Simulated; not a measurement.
The multiplicity was assumed; other spin states weren't computed. def2 core potentials replace the inner electrons of Pd.

**Pd phthalocyanine (charge 0, multiplicity 1)**

Level of theory: PBE-D3(BJ)/def2-SVP.

| Item | Value |
|---|---|
| HOMO | -4.99 eV |
| dipole moment | 0.00 D |
| LUMO | -3.45 eV |
| HOMO–LUMO gap | 1.54 eV |
| vertical ionisation energy (Delta-SCF) | 6.42 eV |
| vertical electron affinity (Delta-SCF) | 1.95 eV |
| charge on the central atom (Mulliken) | 0.38 e |
| total energy | -1792.1181 Ha |
| cost | around 60 core-minutes (rough) |

Bonds (Å): Pd1–N2 1.993, Pd1–N16 1.993, Pd1–N30 1.993, Pd1–N44 1.993, N2–C4 1.382, N2–C5 1.382, N3–C4 1.327, N3–C19 1.327, C4–C6 1.463, C5–C7 1.464, C5–N45 1.327, C6–C7 1.417, C6–C8 1.402, C7–C9 1.402, C8–C10 1.404, C8–H12 1.100, C9–C11 1.404, C9–H13 1.100, C10–C11 1.414, C10–H14 1.101, C11–H15 1.101, N16–C18 1.382, N16–C19 1.382, N17–C18 1.327, N17–C33 1.327, C18–C20 1.464, C19–C21 1.464, C20–C21 1.417, C20–C22 1.402, C21–C23 1.402, C22–C24 1.404, C22–H26 1.100, C23–C25 1.404, C23–H27 1.100, C24–C25 1.414, C24–H28 1.101, C25–H29 1.101, N30–C32 1.382, N30–C33 1.382, N31–C32 1.327, N31–C47 1.327, C32–C34 1.464, C33–C35 1.464, C34–C35 1.417, C34–C36 1.402, C35–C37 1.402, C36–C38 1.404, C36–H40 1.100, C37–C39 1.404, C37–H41 1.100, C38–C39 1.414, C38–H42 1.101, C39–H43 1.101, N44–C46 1.382, N44–C47 1.382, N45–C46 1.327, C46–C48 1.464, C47–C49 1.464, C48–C49 1.417, C48–C50 1.402, C49–C51 1.402, C50–C52 1.404, C50–H54 1.100, C51–C53 1.404, C51–H55 1.100, C52–C53 1.414, C52–H56 1.101, C53–H57 1.101. Bond angles (°): N2–Pd1–N16 90.0, N2–Pd1–N30 180.0, N2–Pd1–N44 90.0, N16–Pd1–N30 90.0, N16–Pd1–N44 180.0, N30–Pd1–N44 90.0, Pd1–N2–C4 125.2, Pd1–N2–C5 125.2, C4–N2–C5 109.7, C4–N3–C19 124.2, N2–C4–N3 127.7, N2–C4–C6 108.4, N3–C4–C6 123.8, N2–C5–C7 108.4, N2–C5–N45 127.7, C7–C5–N45 123.8, C4–C6–C7 106.7, C4–C6–C8 132.1, C7–C6–C8 121.2, C5–C7–C6 106.7, C5–C7–C9 132.1, C6–C7–C9 121.2, C6–C8–C10 117.6, C6–C8–H12 120.4, C10–C8–H12 121.9, C7–C9–C11 117.6, C7–C9–H13 120.4, C11–C9–H13 122.0, C8–C10–C11 121.2, C8–C10–H14 119.6, C11–C10–H14 119.2, C9–C11–C10 121.2, C9–C11–H15 119.6, C10–C11–H15 119.2, Pd1–N16–C18 125.2, Pd1–N16–C19 125.2, C18–N16–C19 109.7, C18–N17–C33 124.2, N16–C18–N17 127.7, N16–C18–C20 108.4, N17–C18–C20 123.8, N3–C19–N16 127.7, N3–C19–C21 123.8, N16–C19–C21 108.4, C18–C20–C21 106.7, C18–C20–C22 132.1, C21–C20–C22 121.2, C19–C21–C20 106.7, C19–C21–C23 132.1, C20–C21–C23 121.2, C20–C22–C24 117.6, C20–C22–H26 120.4, C24–C22–H26 121.9, C21–C23–C25 117.6, C21–C23–H27 120.4, C25–C23–H27 122.0, C22–C24–C25 121.2, C22–C24–H28 119.6, C25–C24–H28 119.2, C23–C25–C24 121.2, C23–C25–H29 119.6, C24–C25–H29 119.2, Pd1–N30–C32 125.2, Pd1–N30–C33 125.2, C32–N30–C33 109.7, C32–N31–C47 124.2, N30–C32–N31 127.7, N30–C32–C34 108.4, N31–C32–C34 123.8, N17–C33–N30 127.7, N17–C33–C35 123.8, N30–C33–C35 108.4, C32–C34–C35 106.7, C32–C34–C36 132.1, C35–C34–C36 121.2, C33–C35–C34 106.7, C33–C35–C37 132.1, C34–C35–C37 121.2, C34–C36–C38 117.6, C34–C36–H40 120.4, C38–C36–H40 122.0, C35–C37–C39 117.6, C35–C37–H41 120.4, C39–C37–H41 121.9, C36–C38–C39 121.2, C36–C38–H42 119.6, C39–C38–H42 119.2, C37–C39–C38 121.2, C37–C39–H43 119.6, C38–C39–H43 119.2, Pd1–N44–C46 125.2, Pd1–N44–C47 125.2, C46–N44–C47 109.7, C5–N45–C46 124.2, N44–C46–N45 127.7, N44–C46–C48 108.4, N45–C46–C48 123.8, N31–C47–N44 127.7, N31–C47–C49 123.8, N44–C47–C49 108.4, C46–C48–C49 106.7, C46–C48–C50 132.1, C49–C48–C50 121.2, C47–C49–C48 106.7, C47–C49–C51 132.1, C48–C49–C51 121.2, C48–C50–C52 117.6, C48–C50–H54 120.4, C52–C50–H54 121.9, C49–C51–C53 117.6, C49–C51–H55 120.4, C53–C51–H55 121.9, C50–C52–C53 121.2, C50–C52–H56 119.6, C53–C52–H56 119.2, C51–C53–C52 121.2, C51–C53–H57 119.6, C52–C53–H57 119.2.
